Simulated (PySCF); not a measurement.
A survey of 33S NMR shifts

[PySCF 2.14: GIAO PBE0/pcSseg-1 shieldings; GFN2-xTB geometry; one computed conformer; equivalent nuclei averaged; no relativistic terms; gas phase]

Shieldings were converted by a linear fit to measured shifts: 33S (scatter 33.3 ppm rms vs sulfate, solution or neat liquid). A few per cent of atoms miss by over 2 rms, more outside the fitted compound classes.

Q: Give the 33S shifts of `C#C[Si@@H](OC)OCCS`, `C=C1[C@@H](OC)CS[Si@@H]1O`, `[SiH3]CCS[SiH3]`.

A: 
```csv
compound,environment,δ (ppm)
C#C[Si@@H](OC)OCCS,thiol sulfur,-426
C=C1[C@@H](OC)CS[Si@@H]1O,"sulfur bonded to C, Si, in a 5-membered ring",-458
[SiH3]CCS[SiH3],"sulfur bonded to C, Si",-496
```

Q: Order these by 33S shift, lowest first.
A. [SiH3]SCC([SiH3])[SiH3]
B. [SiH3]C([SiH3])CS
C. [SiH3]CCC(Cl)=C=S
D. C[SiH2][Si@H](C)S

A: D (-535 ppm, sulfur bonded to Si, H), A (-453 ppm, sulfur bonded to C, Si), B (-350 ppm, thiol sulfur), C (253 ppm, thione sulfur).

Time and hardware: 7 timed runs behind this (PBE0/pcSseg-1 NMR shielding; inputs of 14 to 19 atoms) took 35 s to 1.8 min of wall time each (median 47 s), on one thread of Arm Neoverse N1 or Arm Neoverse V1. The hosts were shared with other jobs, which can slow a run.
